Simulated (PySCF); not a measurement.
Mean polarisability (bohr³) of eight compounds of closed-shell metals: PBE beside B3LYP, computed with PySCF for isolated molecules in the bases named; differences from unrounded values. The eight are the first of their class met in an unordered collection, after screening for sound electronic states; none was chosen by its value. Each molecule has one DFT geometry for both levels.

```tsv
molecule	basis	B3LYP	PBE	difference
Al(AsH2)2(H) (AlAs2H5), SMILES [AsH2][AlH][AsH2]	def2-TZVPD	105.4	108.2	2.8
Ga(F)(Me)(OH) (CH₄FGaO), SMILES [OH][Ga]([F])[CH3]	def2-TZVP	40.9	42.7	1.9
Be(SMe)(OSiH3) (CH6BeOSSi), SMILES [Be]([O][SiH3])[S]C	def2-TZVP	75.7	78.9	3.1
CH4ClGaO, SMILES C[O][GaH][Cl]	def2-TZVP	55.7	58.1	2.4
Ga(Br)2(NH2) (Br2GaH2N), SMILES [Br][Ga]([NH2])[Br]	def2-TZVP	73.7	76.2	2.5
Al(Cl)(OMe)(NH2) (CH5AlClNO), SMILES C[O][Al]([NH2])[Cl]	def2-TZVP	57.7	60.3	2.7
Ga(H)(F)2(AsH3) (AsF2GaH4), SMILES [AsH3].[F][GaH][F] (of its parts, which are bonded in the computed structure), neutral, multiplicity 1	def2-TZVP	58.6	61.2	2.6
Al(OH)3(PH3) (AlH₆O₃P), SMILES P.[OH][Al]([OH])[OH] (of its parts, which are bonded in the computed structure), neutral, multiplicity 1	def2-TZVP	60.1	63.9	3.8
```

PBE lies below B3LYP in 0 and above it in 8 of the eight; the mean signed difference is 2.7 and the largest 3.8 bohr³.
